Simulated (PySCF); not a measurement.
Ligands exchanged one at a time, In N(CH3)2-H. Gas-phase values, no solvent. One relaxed conformer stands for each flexible species; it need not be the lowest. Strings in code marks are SMILES.

The T1 excitation (TDA) from two functionals at the same geometries (CAM-B3LYP-D3(BJ)/def2-SVP), both in PySCF: PBE-D3(BJ)/def2-TZVP and TPSSh-D3(BJ)/def2-TZVP. Excitations are Tamm–Dancoff values on a coarser integration grid. The basis has no diffuse functions, so Rydberg states are missing or too high.

```tsv
species	PBE-D3(BJ)/def2-TZVP (eV)	TPSSh-D3(BJ)/def2-TZVP (eV)
0 of 3 N(CH3)2 replaced by H	2.66	3.11
1 of 3 N(CH3)2 replaced by H (`[InH]([N](C)C)[N](C)C` (C–N–In–N torsion -170°, N–In–N–C torsion 9°))	2.88	3.27
2 of 3 N(CH3)2 replaced by H (`C[N](C)[InH2]`)	2.60	2.91
```

Over these rows, drawn at random from the members with no instability flagged (it was tested for open shells, ions and some series alone), PBE minus TPSSh-D3(BJ): mean -0.38 eV, from -0.45 eV to -0.30 eV.
